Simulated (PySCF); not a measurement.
**C8H11N: full NMR table**

```
Formula                               : C8H11N
SMILES                                : CNCc1ccccc1
InChI                                 : InChI=1S/C8H11N/c1-9-7-8-5-3-2-4-6-8/h2-6,9H,7H2,1H3
Point group of the computed structure : C1
Degrees of unsaturation               : 4
Carbon signals                        : 6
Proton signals                        : 6
```

Mapped SMILES: `[CH3:1][NH:2][CH2:3][c:4]1[cH:5][cH:6][cH:7][cH:8][cH:9]1` (H(Xn): hydrogen on atom n).

Method: σ from GIAO-PBE0/pcSseg-1, structure optimised with GFN2-xTB, in PySCF 2.14 (in vacuum, equivalent nuclei averaged, single conformer, non-relativistic).

Referencing at the same level of theory: 1H, 13C vs TMS; NH3 for 15N.

| carbon | δC, type | δH (multiplicity) | HMBC from (2–3 bonds) | span of the C tensor (ppm) |
| --- | --- | --- | --- | --- |
| C1 | 40.7, CH3 | 2.76 (s) | H(C3) | 67 |
| C3 | 63.1, CH2 | 3.68 (s) | H(C5)/H(C9), H(C1) | 44 |
| C4 | 147.0, C | – | H(C5)/H(C9), H(C6)/H(C8), H(C3) | 234 |
| C5/C9 | 135.4, CH | 7.72 (m) | H(C5)/H(C9), H(C6)/H(C8), H(C7), H(C3) | 223 |
| C6/C8 | 133.6, CH | 7.60 (m) | H(C5)/H(C9), H(C6)/H(C8), H(C7) | 234 |
| C7 | 132.7, CH | 7.54 (m) | H(C5)/H(C9), H(C6)/H(C8) | 234 |

Other nuclei:
```csv
atoms,nucleus,environment,δ (ppm),σ (ppm)
H(N2),1H,hydrogen on an amine nitrogen,-0.06,31.78
N2,15N,amine nitrogen,60.2,207.5
```

Carbon types of the structure: 1 × C, 5 × CH, 1 × CH2, 1 × CH3, leaving 1 H on heteroatoms. δC 147.0: substituted aromatic carbon. δC 135.4, 133.6, 132.7: aromatic CH; the aromatic region. δC 63.1: sp3 CH2 bonded to N, on an aromatic ring; the inductive effect lowers its shielding. δH 2.76: hydrogen on a methyl carbon bonded to N; its carbon carries N, an electronegative neighbour. δH -0.06: hydrogen on an amine nitrogen; labile proton, position sensitive to the medium.

OH/NH shifts are gas-phase values; hydrogen bonding in solution moves them, usually downfield. Shifts are as computed. Against solution values, carbons near 30 ppm lie about +3 ppm off and those near 130 ppm about +5 ppm. Of 1211 compounds with measured shifts, 218 miss one by over three times the rms of a fit or turn the order of signals round; such compounds aren't used in these exercises. Experimental scales use liquid or dissolved standards, which lie at an offset from isolated NH3 (liquid NH3: subtract about 20 ppm). Multiplicities follow the n + 1 count of equivalent neighbours, as no J values were calculated; m marks all less simple cases, F and P coupling included.

The PBE0/pcSseg-1 NMR shielding run behind this (20 atoms in its input) took 40 s of wall time on one thread (processor not recorded).
